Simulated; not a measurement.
Results of a calculation; reference values are marked as such.
Species: Fm4+. Configuration: [Rn] 5f10 (the NIST ground configuration). Code: a radial shooting solver on a logarithmic mesh with Libxc functionals. Model: Dirac Kohn-Sham, LDA (Slater exchange, Perdew-Wang correlation), spin-unpolarised, spherical densities, finite nucleus; open shells fill j = l - 1/2 first; Fermi nuclear charge, rms radius 5.89 fm (estimated from 0.836 A^(1/3) + 0.57 fm).

Radial electron density D(r) = 4 pi r^2 rho(r):

| r (bohr) | D(r) (e/bohr) |
|---|---|
| 0.001211 | 45.60 |
| 0.001615 | 62.63 |
| 0.002171 | 84.23 |
| 0.002895 | 108.2 |
| 0.003893 | 133.2 |
| 0.005192 | 153.1 |
| 0.006981 | 163.2 |
| 0.00931 | 159.8 |
| 0.01252 | 147.5 |
| 0.0167 | 141.7 |
| 0.02245 | 157.6 |
| 0.02994 | 186.9 |
| 0.04025 | 195.9 |
| 0.05368 | 171.8 |
| 0.07218 | 164.3 |
| 0.09627 | 192.5 |
| 0.1294 | 175.2 |
| 0.1726 | 128.9 |
| 0.2321 | 142.8 |
| 0.3096 | 125.9 |
| 0.4162 | 65.75 |
| 0.5551 | 51.80 |
| 0.7463 | 42.36 |
| 0.9954 | 25.54 |
| 1.338 | 14.28 |
| 1.785 | 5.929 |
| 2.4 | 1.249 |
| 3.201 | 0.1149 |
| 4.303 | 0.003052 |

D(r) has 4 maxima, at r = 0.00744, 0.0372, 0.105, 0.253 bohr, and minima at 0.0160, 0.0656, 0.184 bohr, inside which lie 2.13, 10.82, 30.34 electrons.

The run behind this took 0.25 s on one thread (processor not recorded).
